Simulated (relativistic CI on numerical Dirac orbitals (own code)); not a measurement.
Computed by Dirac-Coulomb-Breit CI, KLI orbitals optimised for each configuration, a model potential for QED, unscaled Slater integrals (own radial code, finite nucleus).

The strongest absorption lines from the ground level of an ion, among the configurations computed and to levels below about 47500 eV (vacuum wavelength in nm, gf): 0.02732 (0.37), 0.03349 (0.42), 0.03351 (0.75), 0.03352 (1.4), 0.03699 (0.57), 0.03802 (0.41), 0.05032 (2.1), 0.08979 (1.3).

Q: Which ion is it?
A. Mc¹¹⁰⁺
B. Sg⁹⁹⁺
C. Mc¹⁰⁸⁺
D. Bk⁹⁰⁺

A: C. Mc¹⁰⁸⁺ has 7 electrons and the ground level 2s²2p³ ²P°3/2; the strongest line goes to 2s²2p²3d ²D5/2. The pattern of lines fixes the number of electrons, and along that sequence the line energies rise steadily with the charge (about as its square where n changes within one kind of shell, about linearly where n is kept but much faster in heavy ions where fine structure, which grows about as Z⁴, sets the gap, and irregularly where shells cross), which fixes Z. Configurations outside the model, such as inner-shell arrays, can give stronger lines. At this charge energies of transitions that change n are usually good to better than 1 %, and those within a shell (Δn = 0) to a few per cent.

LS names give the leading component of a level, which can be under half, so a name can repeat, a term be missing and a line seem to break the LS rules.

The run behind this took 1.7 s on one thread (processor not recorded).
